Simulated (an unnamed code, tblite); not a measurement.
Removing and adding an electron: Cu(CO)(SMe) (C₂H₃CuOS). The state is a singlet with charge 0. Geometry: r2SCAN-D4/def2-SVP. The unnamed code, gas phase; energy differences of separate SCF runs; the oxidised species was run as a doublet alone; the reduced species was run as a doublet alone.

```xyz
8

Cu    0.374    1.369    0.096
C    -0.441    2.926   -0.236
O    -0.987    3.904   -0.456
S     1.376   -0.462    0.502
C     0.105   -1.724    0.084
H    -0.790   -1.628    0.716
H     0.552   -2.712    0.269
H    -0.190   -1.673   -0.974
```

The xTB rows come from tblite.

| level | −HOMO (eV) | vertical IE (eV) | −LUMO (eV) | vertical EA (eV) | HOMO–LUMO gap (eV) | IE − EA (eV) | remarks |
| --- | --- | --- | --- | --- | --- | --- | --- |
| GFN2-xTB | 9.78 | 12.85 | 8.83 | 5.17 | 0.95 | 7.68 | – |
| PBE-D4/def2-TZVP | 5.08 | 8.06 | 3.28 | – | 1.79 | – | – |
| r2SCAN-D4/def2-TZVP | 5.25 | 8.02 | 3.17 | – | 2.09 | – | – |
| r2SCAN-D4/def2-TZVPD | 5.33 | – | 3.24 | 0.65 | 2.10 | – | HOMO above zero (-1 doublet) |

(1) Estimate the rows for GFN1-xTB, PBE-D4/def2-TZVPD, PBE0-D4/def2-TZVP, PBE0-D4/def2-TZVPD.

Answers

(1) 
```csv
level,−HOMO (eV),vertical IE (eV),−LUMO (eV),vertical EA (eV),HOMO–LUMO gap (eV),IE − EA (eV),remarks
GFN1-xTB,10.76,13.88,9.07,5.69,1.69,8.19,–
PBE-D4/def2-TZVPD,5.18,–,3.37,0.63,1.81,–,HOMO above zero (-1 doublet)
PBE0-D4/def2-TZVP,5.95,7.93,2.45,–,3.50,–,–
PBE0-D4/def2-TZVPD,6.04,–,2.54,0.66,3.50,–,HOMO above zero (-1 doublet)
```

   A HOMO above zero means that the electron is unbound at that level or that self-interaction error raises the level; the energy of removing that electron tells which. Raw xTB energy differences between charge states are shifted by several eV; the methods need an empirical correction for them.

Run times (inputs of 8 atoms), wall time on AMD EPYC 9R45: PBE-D4/def2-TZVPD single point in the unnamed code (2 runs), 1.1 to 2.1 s each on 4 threads; r2SCAN-D4/def2-TZVP single point in the unnamed code (2 runs), 1.4 to 2.5 s each on 4 threads; PBE0-D4/def2-TZVPD single point in the unnamed code (2 runs), 1.6 to 7 s each on 4 threads. The hosts were shared, and the unnamed code was a development build.
